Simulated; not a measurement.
All-electron atom: Ra4+ in [Hg] 6p4.

Method: Dirac Kohn-Sham, PBE, spin-unpolarised, spherical densities, point nucleus; open shells fill j = l - 1/2 first; computed with a radial shooting solver on a logarithmic mesh with Libxc functionals.

Energy parts (eV):
total: -681562.57
kinetic: 817646.42
electron-nucleus: -1741245.64
Hartree: 254025.25
exchange-correlation: -11988.60

Orbitals (lengths in bohr, moments of r in powers of bohr; r(max) is where P^2 peaks; r(90%) holds 90 % of the orbital's charge):
orbital  occ.  eigenvalue (eV)  r(90%)      <r>    r(max)  small-component weight
1s1/2       2        -104060.7  0.0268  0.01455  0.008768                1.15e-01
2s1/2       2        -19133.68  0.0953  0.06041   0.05186                2.69e-02
2p1/2       2        -18419.93  0.0829  0.04921   0.03743                2.70e-02
2p3/2       4        -15343.22  0.0957  0.05890   0.04586                2.32e-02
3s1/2       2        -4772.945   0.232   0.1571    0.1461                9.16e-03
3p1/2       2        -4450.006   0.224   0.1480    0.1356                9.10e-03
3p3/2       4        -3749.607   0.248   0.1655    0.1525                8.00e-03
3d3/2       4        -3231.746   0.223   0.1431    0.1177                7.89e-03
3d5/2       6        -3086.589   0.229   0.1484    0.1223                7.60e-03
4s1/2       2        -1198.694   0.492   0.3436    0.3264                3.26e-03
4p1/2       2        -1055.439   0.497   0.3429    0.3229                3.16e-03
4p3/2       4        -877.1260   0.547   0.3785    0.3561                2.73e-03
4d3/2       4        -647.0861   0.561   0.3778    0.3450                2.52e-03
4d5/2       6        -613.9802   0.576   0.3888    0.3547                2.42e-03
4f5/2       6        -312.8980   0.602   0.3849    0.3059                2.07e-03
4f7/2       8        -304.6655   0.610   0.3906    0.3103                2.03e-03
5s1/2       2        -278.1630    1.04   0.7319    0.6895                9.85e-04
5p1/2       2        -224.9461    1.10   0.7676    0.7140                8.94e-04
5p3/2       4        -185.7803    1.21   0.8485    0.7865                7.54e-04
5d3/2       4        -108.6488    1.43   0.9749    0.8670                5.70e-04
5d5/2       6        -103.0552    1.47    1.005    0.8919                5.40e-04
6s1/2       2         -69.4396    2.30    1.626     1.502                2.34e-04
6p1/2       2         -54.4755    2.57    1.808     1.648                1.89e-04
6p3/2       2         -47.7847    2.84    1.997     1.825                1.58e-04

The highest occupied level is 6p3/2 at -47.785 eV. For comparison, the ionisation energy in NIST's Atomic Spectra Database is 53 eV (theoretical). In exact Kohn-Sham theory the highest level is minus the ionisation energy, but local and semilocal functionals leave it too shallow, through self-interaction and a potential that decays too fast; potentials with the right tail come closer.

Beside tabulated values, note that spin-unpolarised runs miss the spin-polarisation part of the exchange energy of open shells.

The run behind this took 0.16 s of wall time on one thread (processor not recorded).
